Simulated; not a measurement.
Values are calculated unless marked as measured or tabulated.
U XXVII, 66 electrons, occupied as [Kr] 4d10 4f14 5s2 5p4. Code: a radial shooting solver on a logarithmic mesh with Libxc functionals. Model: scalar-relativistic Kohn-Sham, XLYP, spin-polarised, spherical densities, finite nucleus; open shells are filled with parallel spins first (spin-orbit coupling, left out, can overturn this in heavy ions); Fermi nuclear charge, rms radius 5.8571 fm.

Radial electron density D(r) = 4 pi r^2 rho(r):

r (bohr)   D(r) (e/bohr)   spin D(r)
0.0007122          14.01  -0.0000831
0.000816           16.84  -0.0000909
0.0009274          19.97  -0.0000949
0.001063           23.84  -0.0000923
0.001208           28.08  -0.0000784
0.001384           33.26  -0.0000432
0.001585           39.20   0.0000263
0.001802           45.52    0.000142
0.002064           53.03    0.000348
0.002346           60.82    0.000661
0.002688           69.79     0.00119
0.003055           78.76     0.00196
0.0035             88.65     0.00322
0.004009           98.58     0.00514
0.004557           107.6     0.00785
0.005221           116.4      0.0121
0.005934           123.4      0.0179
0.006798           129.0      0.0268
0.007726           132.1      0.0386
0.008852           132.8      0.0559
0.01014            131.0      0.0797
0.01153            127.4       0.109
0.01321            122.6       0.149
0.01501            118.6       0.195
0.0172             116.6       0.252
0.01954            118.5       0.309
0.02239            125.6       0.365
0.02565            137.8       0.408
0.02916            152.2       0.421
0.0334             167.4       0.394
0.03796            177.4       0.323
0.04349            180.1       0.208
0.04943            174.0      0.0886
0.05664            160.9     0.00239
0.06489            147.5      0.0194
0.07375            141.3       0.164
0.08449            145.7       0.429
0.09603            157.9       0.681
0.11               170.5       0.789
0.125              172.0       0.640
0.1433             157.6       0.277
0.1641             132.7     -0.0153
0.1865             112.3      0.0833
0.2137             104.8       0.663
0.2429             111.1        1.33
0.2783             120.4        1.55
0.3163             119.1        1.06
0.3624             102.5       0.215
0.4151             76.67      0.0262
0.4718             53.58        1.00
0.5406             36.06        2.84
0.6144             25.55        4.23
0.7039             17.39        4.41
0.8                10.83        3.39
0.9166             5.333        1.90
1.05               2.010       0.773
1.193             0.6062       0.245
1.367             0.1214      0.0509
1.554            0.01867     0.00803
1.78            0.001623    0.000712
2.024          0.0001010   0.0000449

D(r) has 4 maxima, at r = 0.00857, 0.0421, 0.119, 0.294 bohr, and minima at 0.0173, 0.0749, 0.212 bohr, inside which lie 1.85, 10.82, 30.34 electrons.

Cost: the run behind this needed 0.39 s on one thread (processor not recorded).
